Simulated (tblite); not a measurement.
Compound: C8H6NO (doublet state).
Atom-mapped SMILES: `[CH2:1]=[N:2][c:3]1[cH:4][cH:5][c:6]([C:7]=[O:8])[cH:9][cH:10]1` (hydrogens: H11, H12 on C1; H13 on C4; H14 on C5; H15 on C9; H16 on C10)
Bond orders are those of one Lewis drawing.

Computed with GFN2-xTB (tblite), gas phase: L-BFGS steps from a force-field or distance-geometry start until the largest atomic force falls under 0.01 eV/Å.

Step 4: E = -736.3895 eV
```
atom  x, y, z in Å  |  force x, y, z in eV/Å
C1      3.0337    0.0573    0.7046    0.123  -0.079   0.185
N2      2.3159    0.5047   -0.2165   -0.293  -0.042   0.031
C3      0.9345    0.2936   -0.1650   -0.122  -0.022  -0.009
C4      0.3620   -0.8486   -0.7473   -0.254   0.008   0.041
C5     -0.9871   -1.0885   -0.6773    0.156  -0.021  -0.145
C6     -1.8795   -0.1692   -0.0211    0.086   0.013  -0.004
C7     -3.1994   -0.3847    0.0460   -0.003   0.000   0.029
O8     -4.3564   -0.5766    0.1161    0.469   0.076  -0.036
C9     -1.2661    1.0017    0.5505    0.052   0.154   0.003
C10     0.0864    1.2125    0.4744   -0.187  -0.042  -0.074
H11     4.1054    0.2060    0.6959   -0.065   0.065  -0.139
H12     2.6219   -0.4964    1.5544    0.122  -0.020   0.063
H13     1.0112   -1.5549   -1.2480   -0.078   0.026   0.040
H14    -1.4066   -1.9745   -1.1296    0.022   0.011   0.023
H15    -1.9041    1.7220    1.0418    0.046  -0.028  -0.002
H16     0.5206    2.1046    0.9087   -0.073  -0.099  -0.006
```

Step 5: E = -736.3980 eV
```
atom  x, y, z in Å  |  force x, y, z in eV/Å
C1      3.0341    0.0566    0.7064    0.070  -0.068   0.146
N2      2.3113    0.5013   -0.2114   -0.253   0.009  -0.052
C3      0.9313    0.2936   -0.1658   -0.124  -0.039   0.040
C4      0.3568   -0.8485   -0.7462    0.082  -0.012  -0.040
C5     -0.9855   -1.0878   -0.6800   -0.125  -0.048  -0.093
C6     -1.8782   -0.1689   -0.0209    0.189   0.036  -0.027
C7     -3.1945   -0.3839    0.0464    0.231   0.034   0.008
O8     -4.3472   -0.5752    0.1154    0.060   0.008  -0.008
C9     -1.2659    1.0038    0.5498   -0.098   0.064  -0.015
C10     0.0821    1.2116    0.4728    0.029   0.038  -0.054
H11     4.1037    0.2075    0.6927   -0.011   0.073  -0.136
H12     2.6251   -0.4960    1.5545    0.104  -0.069   0.144
H13     1.0092   -1.5541   -1.2470   -0.100   0.044   0.056
H14    -1.4059   -1.9745   -1.1292    0.013   0.002   0.012
H15    -1.9029    1.7215    1.0419    0.004   0.013   0.023
H16     0.5188    2.1018    0.9084   -0.071  -0.084  -0.004
```

Step 6: E = -736.4059 eV
```
atom  x, y, z in Å  |  force x, y, z in eV/Å
C1      3.0338    0.0556    0.7093    0.006  -0.041   0.074
N2      2.3027    0.4964   -0.2041   -0.128   0.060  -0.105
C3      0.9250    0.2929   -0.1659   -0.051  -0.071   0.082
C4      0.3535   -0.8486   -0.7459    0.075  -0.028  -0.069
C5     -0.9878   -1.0874   -0.6844   -0.025  -0.030  -0.057
C6     -1.8712   -0.1676   -0.0213    0.073   0.026  -0.046
C7     -3.1848   -0.3824    0.0471    0.299   0.042  -0.004
O8     -4.3350   -0.5732    0.1143   -0.216  -0.038   0.013
C9     -1.2685    1.0063    0.5481   -0.007   0.056  -0.016
C10     0.0780    1.2115    0.4698    0.040   0.073  -0.016
H11     4.1018    0.2108    0.6861    0.006   0.073  -0.128
H12     2.6311   -0.4969    1.5574    0.092  -0.108   0.208
H13     1.0049   -1.5522   -1.2446   -0.032  -0.018   0.014
H14    -1.4049   -1.9748   -1.1287   -0.043  -0.054  -0.025
H15    -1.9015    1.7216    1.0427   -0.066   0.057   0.050
H16     0.5153    2.0969    0.9079   -0.025   0.002   0.025
```

Step 7: E = -736.4102 eV
```
atom  x, y, z in Å  |  force x, y, z in eV/Å
C1      3.0328    0.0546    0.7114   -0.058  -0.004  -0.009
N2      2.2959    0.4939   -0.2004    0.020   0.023  -0.015
C3      0.9202    0.2911   -0.1645   -0.012  -0.056   0.087
C4      0.3512   -0.8492   -0.7467    0.112  -0.023  -0.071
C5     -0.9882   -1.0873   -0.6883   -0.042  -0.053  -0.041
C6     -1.8650   -0.1662   -0.0224   -0.015   0.024  -0.052
C7     -3.1768   -0.3813    0.0476    0.055  -0.001   0.003
O8     -4.3285   -0.5722    0.1137   -0.101  -0.019   0.010
C9     -1.2692    1.0091    0.5466   -0.035   0.061   0.004
C10     0.0752    1.2126    0.4677    0.090   0.072   0.003
H11     4.1008    0.2142    0.6796   -0.024   0.063  -0.112
H12     2.6365   -0.4994    1.5630    0.102  -0.083   0.167
H13     1.0019   -1.5515   -1.2430    0.025  -0.063  -0.020
H14    -1.4052   -1.9762   -1.1289   -0.058  -0.051  -0.033
H15    -1.9020    1.7228    1.0441   -0.074   0.047   0.037
H16     0.5128    2.0940    0.9081    0.015   0.063   0.043
```

Question: Estimate the geometry and energy of step 8. (The exact step hangs on the optimiser's Hessian estimate; all steps are aligned on step 7, rigid shifts and turns removed.)

Answer: E = -736.4135 eV, largest force 0.144 eV/Å
```
atom  x, y, z in Å  |  force x, y, z in eV/Å
C1      3.0311    0.0538    0.7129   -0.049  -0.002  -0.014
N2      2.2913    0.4924   -0.1977    0.077  -0.015   0.053
C3      0.9165    0.2888   -0.1619    0.040  -0.028   0.058
C4      0.3512   -0.8499   -0.7485    0.014  -0.030  -0.043
C5     -0.9889   -1.0885   -0.6921    0.017  -0.010  -0.010
C6     -1.8610   -0.1648   -0.0242   -0.047   0.029  -0.051
C7     -3.1715   -0.3807    0.0482   -0.086  -0.025   0.005
O8     -4.3240   -0.5716    0.1134   -0.038  -0.009   0.009
C9     -1.2704    1.0126    0.5458    0.015   0.030  -0.012
C10     0.0746    1.2145    0.4661    0.008   0.044   0.029
H11     4.0994    0.2179    0.6726   -0.057   0.047  -0.089
H12     2.6426   -0.5028    1.5702    0.116  -0.031   0.079
H13     1.0003   -1.5524   -1.2424    0.078  -0.094  -0.049
H14    -1.4065   -1.9780   -1.1297   -0.066  -0.050  -0.041
H15    -1.9036    1.7243    1.0457   -0.073   0.040   0.023
H16     0.5113    2.0932    0.9092    0.052   0.102   0.051
```

The energy changes by -0.0032 eV. The first-order estimate −F·Δx gives -0.0045 eV and the mean of the old and new forces, exact on a quadratic surface, -0.0033 eV. The step makes an angle of 54° with the force vector and moves no atom by more than 0.010 Å.

What follows is the cost of the whole relaxation. Time: 0.75 s of wall time. Hardware: an Arm Neoverse V1 with one thread, no GPU, shared host.
